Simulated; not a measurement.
Results of a calculation; reference values are marked as such.
Dispersion coefficients C6 (hartree bohr^6) between ground-configuration atoms and ions, from the Casimir-Polder integral (3/pi) of alpha_A(iw) alpha_B(iw). Code: a radial shooting solver on a logarithmic mesh with Libxc functionals. Model: scalar-relativistic Kohn-Sham, LB94 model potential, spin-unpolarised, spherical densities, finite nucleus; Fermi nuclear charge, rms radius of each element as measured or else 0.836 A^(1/3) + 0.57 fm. Response by self-consistent Sternheimer equations with the Hartree and adiabatic LDA kernel, the relativistic mass of each level held fixed and spin-orbit coupling left out. For heavy and open-shell atoms this level of theory can miss by tens of per cent.

\begin{tabular}{lrrrrrrr}
C6 & Ir2+ & Ge2+ & Rn+ & Au & Ti2+ & He+ & Kr \\ \hline
Ir2+ & 62.96 &  &  &  &  &  &  \\
Ge2+ & 44.04 & 32.40 &  &  &  &  &  \\
Rn+ & 114.4 & 83.36 & 215.3 &  &  &  &  \\
Au & 118.8 & 88.02 & 226.0 & 240.5 &  &  &  \\
Ti2+ & 29.27 & 20.32 & 52.86 & 54.79 & 13.63 &  &  \\
He+ & 2.812 & 1.882 & 4.935 & 5.049 & 1.317 & 0.1303 &  \\
Kr & 88.20 & 64.73 & 167.1 & 175.7 & 40.68 & 3.777 & 130.0 \\
\end{tabular}

Static polarisabilities (bohr^3): Ir2+ ([Xe] 4f14 5d7) 9.739, Ge2+ ([Ar] 3d10 4s2) 8.855, Rn+ ([Hg] 6p5) 21.41, Au ([Xe] 4f14 5d10 6s1) 27.04, Ti2+ ([Ar] 3d2) 4.448, He+ (1s1) 0.3347, Kr ([Kr]) 16.93. The combination rule 2 Ca Cb / ((alpha_b/alpha_a) Ca + (alpha_a/alpha_b) Cb) gives 3.700 for He+-Kr, against 3.777 from the integral.

Cost: 7 timed runs behind this took 0.06 to 0.96 s of wall time each (median 0.51 s), on one thread (processor not recorded).
